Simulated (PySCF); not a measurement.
The aim was a calculation of C$_{3}$H$_{9}$Bi, singlet, geometry from GFN2-xTB (such geometries of metal compounds can be far from the true shape) (core potentials on Bi) with CAMB3LYP/def2-SV(P) in PySCF.

Here is a job for PySCF.
```python
from pyscf import gto, scf, dft

mol = gto.M(
    atom='''
Bi   -0.002659   -0.004640    0.327743
C    -1.054870   -1.539191   -0.968824
H    -0.644258   -2.523836   -0.787761
H    -0.909467   -1.279089   -2.007316
H    -2.114519   -1.549539   -0.749581
C    -0.805824    1.709749   -0.920807
H    -0.653336    1.483239   -1.966131
H    -0.285046    2.626103   -0.675622
H    -1.863857    1.841177   -0.735861
C     1.883531   -0.130710   -0.925042
H     1.611031   -0.120001   -1.970456
H     2.416855   -1.046397   -0.705692
H     2.526288    0.714369   -0.716193
''',
    basis='def2-sv(p)',
    ecp={'Bi': 'def2-sv(p)'},
    charge=1,
    spin=0,
    verbose=5,
)

mf = dft.RKS(mol)
mf.xc = 'camb3lyp'
mf.kernel()
```

It wrote (shortened):

```
Traceback (most recent call last):
  File "input.py", line 3, in <module>
  File "site-packages/pyscf/gto/mole.py", line 119, in M
  File "site-packages/pyscf/gto/mole.py", line 2604, in build
  File "site-packages/pyscf/gto/mole.py", line 2392, in nelec
RuntimeError: Electron number 49 and spin 0 are not consistent
Note mol.spin = 2S = Nalpha - Nbeta, not 2S+1
```

Task: Diagnose this run.

Result: The charge was typed as 1. The program stops before any SCF cycle: `RuntimeError: Electron number 49 and spin 0 are not consistent`. Mend: charge=0.
```diff
     ecp={'Bi': 'def2-sv(p)'},
-    charge=1,
+    charge=0,
     spin=0,
```
The mended run converges to -334.11918 Eh.
